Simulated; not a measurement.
Consider the substitution at a C–Si bond: `N[SiH2]C=S` + `O=CO` → `O=COC=S` + `N[SiH3]`.

Calculated with an electronic-structure code (gas phase, PBE0-D4/def2-TZVP geometries, no zero-point term in ΔE). CBS: MP2 limit from def2 TZ/QZ plus the TZ coupled-cluster correction, frozen cores. This one scheme is used for every species. Functionals use def2-TZVPP. Each species was taken in one conformer, which may not be the lowest.

```csv
level,ΔE (kJ/mol),difference from CCSD(T)/CBS
PBE0-D4,49.1,-6.5
r2SCANh-D4,45.6,-10.0
ωB97M-V,50.3,-5.3
PBE,42.2,-13.4
BLYP,37.4,-18.2
r2SCANh,45.0,-10.6
r2SCAN0,47.4,-8.2
BHLYP,45.3,-10.3
RPA@PBE/def2-TZVPP,42.1,-13.5
HF/def2-SVP,38.4,-17.2
MP2/def2-SVP,37.2,-18.4
CCSD/def2-SVP,37.9,-17.7
MP2/def2-TZVPP,51.3,-4.3
CCSD(T)/def2-TZVPP,50.0,-5.6
HF/CBS(def2),44.0,-11.6
CCSD/CBS(def2),57.2,1.6
CCSD(T)/CBS,55.6,0
```

Largest T1 diagnostic among the species: 0.018.

From PBE to PBE0 (25 % exact exchange), in def2-TZVPP and without D4, ΔE moves by +4.3 kJ/mol. Leaving LDA and LC-ωPBE aside and taking each functional with its dispersion term where it has one, the values, not all of them listed here, spread over 7.3 kJ/mol, from BLYP-D4 to BHLYP-D4.

CCSD(T)/CBS has its own doubt, a few kJ/mol and more with outer-core shells, so smaller differences from it don't rank the levels.

Wall-clock times of runs on species here (5 to 9 atoms): BLYP-D4/def2-TZVPP single point (4 runs), 0.5 to 2.7 s each; PBE0-D4/def2-TZVP vibrational analysis (4 runs), 15 s to 2.4 min each. They ran on 2 to 4 threads of various AMD EPYC and Arm Neoverse processors. The hosts were shared with other jobs. The program was a development build.
